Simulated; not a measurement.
Conjugated oligomer family: binding per atom (eV) at several levels, gas phase, relaxed structures. Binding counts from free atoms in the multiplicity of their measured ground term, without zero-point energy. The structures are stationary points that may keep the symmetry of their start.

| species | state | geometry | PBE-D4/def2-SVP | PBE-D4/def2-TZVP | r2SCAN-D4/def2-TZVP | PBE0-D4/def2-SVP | PBE0-D4/def2-TZVP |
| --- | --- | --- | --- | --- | --- | --- | --- |
| FC(F)(F)Sc1ccc(Sc2ccc(Sc3ccc(C(F)(F)F)cc3)cc2)cc1 | singlet | PBE-D4/def2-SVP | 5.32 | 5.23 | 5.04 | 5.16 | 5.08 |
| C[Si](C)(C)C#Cc1sc(-c2sc(-c3sc(C#C[Si](C)(C)C)c4c3OCCO4)c3c2OCCO3)c2c1OCCO2 | singlet | PBE-D4/def2-SVP | 4.93 | 4.87 | 4.72 | 4.81 | 4.75 |
| S/C=C/c1ccc(/C=C/c2ccc(/C=C/c3ccc(S)cc3)cc2)cc1 | singlet | PBE-D4/def2-SVP | 5.31 | 5.23 | 5.07 | 5.20 | 5.12 |
| Cc1cc(-c2sc(C(F)(F)F)cc2C)sc1-c1cc(C)c(C(F)(F)F)s1 | singlet | PBE-D4/def2-SVP | 5.14 | 5.05 | 4.87 | 4.99 | 4.91 |
| C42H16S14 | singlet | PBE-D4/def2-SVP | 5.68 | 5.61 | 5.37 | 5.50 | 5.44 |
| CN(C)c1ccc(-c2ccc(-c3ccc(C#N)[se]3)[se]2)[se]1 | singlet | r2SCAN-D4/def2-SVP | 5.11 | 5.04 | 4.85 | 4.97 | 4.90 |

Problem. Estimate the rows for C[Si](C)(C)C#Cc1ccc(-c2ccc(-c3ccc(-c4ccc(C#C[Si](C)(C)C)o4)o3)o2)o1 (singlet, PBE-D4/def2-SVP geometry); C64H34 (singlet, PBE-D4/def2-SVP geometry); COc1ccc(-c2cc3sc(-c4cc5sc(-c6cc7sc(-c8ccc(C(F)=C(F)F)cc8)cc7s6)cc5s4)cc3s2)cc1 (singlet, PBE-D4/def2-SVP geometry).

Solution. 
```tsv
species	state	geometry	PBE-D4/def2-SVP	PBE-D4/def2-TZVP	r2SCAN-D4/def2-TZVP	PBE0-D4/def2-SVP	PBE0-D4/def2-TZVP
C[Si](C)(C)C#Cc1ccc(-c2ccc(-c3ccc(-c4ccc(C#C[Si](C)(C)C)o4)o3)o2)o1	singlet	PBE-D4/def2-SVP	5.11	5.04	4.89	4.99	4.92
C64H34	singlet	PBE-D4/def2-SVP	5.87	5.78	5.57	5.73	5.63
COc1ccc(-c2cc3sc(-c4cc5sc(-c6cc7sc(-c8ccc(C(F)=C(F)F)cc8)cc7s6)cc5s4)cc3s2)cc1	singlet	PBE-D4/def2-SVP	5.56	5.48	5.26	5.40	5.32
```

Time and hardware: 107 timed runs behind this (inputs of 32 to 98 atoms) needed 3.9 s to 2.7 min of wall time each (median 16 s), on one NVIDIA H100 GPU, with 2 to 11 threads of AMD EPYC 7R13. Of these: PBE-D4/def2-SVP single point (9 runs, 32 to 98 atoms), 3.9 to 13 s each on one NVIDIA H100 GPU, with 2 to 11 threads; r2SCAN-D4/def2-SVP relaxation (32 atoms), 47 s on one NVIDIA H100 GPU, with 2 threads. Each time covers all that its run computed. The hosts and some GPUs were shared with other jobs. The program was a development build.
